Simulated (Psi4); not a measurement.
# MP2, SCS-MP2 and SOS-MP2 from spin components

System: CH$_{5}$AlOS, singlet, at a GFN2-xTB geometry (such geometries of metal compounds can be far from the true shape). Level: MP2/def2-SVP (Psi4 1.11). Sums are taken with unrounded values, so a last digit can differ.

Psi4 was given this input:
```
memory 2 GB

molecule {
0 1
  Al   -0.31419866    0.09758664    1.15637395
  H    -1.25023268   -0.34160230    2.26347346
  O     0.87817863    1.18028832    1.46477938
  H     1.53099736    1.80783073    1.74281104
  S    -0.63819981   -0.78087435   -0.84293944
  C     0.69345901   -0.01157515   -1.85179192
  H     1.28849321    0.66797809   -1.24660825
  H     0.22348075    0.52681682   -2.66857543
  H     1.31685796   -0.80851563   -2.24441471
}

set basis def2-svp
set freeze_core true

energy('mp2')
print_variables()
```

It gave an SCF energy of -754.886863 Eh, a same-spin correlation energy of -0.124359 Eh and an opposite-spin one of -0.397873 Eh.

### Question
Work out the MP2, SCS-MP2 (6/5 and 1/3) and SOS-MP2 (1.3 and 0) correlation and total energies.

### Answer
MP2: -0.397873 + (-0.124359) = -0.522232 Eh, total -755.409095 Eh, as the program printed. SCS-MP2: 1.2 × (-0.397873) + (-0.124359)/3 = -0.518901 Eh, total -755.405764 Eh. SOS-MP2: 1.3 × (-0.397873) = -0.517235 Eh, total -755.404098 Eh. Opposite spins carry 76 % of the MP2 correlation; same-spin pairs are already kept apart by exchange.
